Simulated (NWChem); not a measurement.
# AlH$_{3}$O$_{2}$F$_{2}$; SMILES of its parts O.[F][Al]([F])[OH]

```xyz
8

Al     0.0223    -0.2572     0.1458
F      0.9940     1.0731     0.4643
F     -1.5081    -0.2323     0.8260
O      0.7181    -1.7772    -0.1338
H      1.6574    -1.9540    -0.1713
O     -0.6443     0.5205    -1.5370
H     -1.6008     0.6271    -1.4168
H     -0.2664     1.4119    -1.5899
```
Atoms are numbered in this order, from 1.

Level: PBE0/def2-SVP (NWChem), optimised geometry, unscaled harmonic frequencies. 

```json
[
 {"frequency (cm⁻¹)": "121", "IR intensity (km/mol)": "4.2"},
 {"frequency (cm⁻¹)": "150", "IR intensity (km/mol)": "3.9"},
 {"frequency (cm⁻¹)": "191", "IR intensity (km/mol)": "62.6"},
 {"frequency (cm⁻¹)": "233", "IR intensity (km/mol)": "112.5"},
 {"frequency (cm⁻¹)": "245", "IR intensity (km/mol)": "12.3"},
 {"frequency (cm⁻¹)": "281", "IR intensity (km/mol)": "65.3"},
 {"frequency (cm⁻¹)": "291", "IR intensity (km/mol)": "123.2"},
 {"frequency (cm⁻¹)": "464", "IR intensity (km/mol)": "105.1"},
 {"frequency (cm⁻¹)": "545", "IR intensity (km/mol)": "138.8"},
 {"frequency (cm⁻¹)": "577", "IR intensity (km/mol)": "296.5"},
 {"frequency (cm⁻¹)": "664", "IR intensity (km/mol)": "5.1"},
 {"frequency (cm⁻¹)": "690", "IR intensity (km/mol)": "38.2"},
 {"frequency (cm⁻¹)": "916", "IR intensity (km/mol)": "176.8"},
 {"frequency (cm⁻¹)": "953", "IR intensity (km/mol)": "171.3"},
 {"frequency (cm⁻¹)": "1605", "IR intensity (km/mol)": "100.4"},
 {"frequency (cm⁻¹)": "3789", "IR intensity (km/mol)": "93.1"},
 {"frequency (cm⁻¹)": "3881", "IR intensity (km/mol)": "207.9"},
 {"frequency (cm⁻¹)": "4010", "IR intensity (km/mol)": "95.1"}
]
```

The zero-point energy comes out as 28.0 kcal/mol and the thermal correction to the enthalpy at 298.15 K (with zero-point energy) is 33.4 kcal/mol. The heat capacity Cv comes out as 24.9 cal/(mol K) and the entropy at 298.15 K and 1 atm (symmetry number 1) is 83.5 cal/(mol K). The dipole moment comes out as 4.03 D.

Rigid rotor and harmonic oscillator.
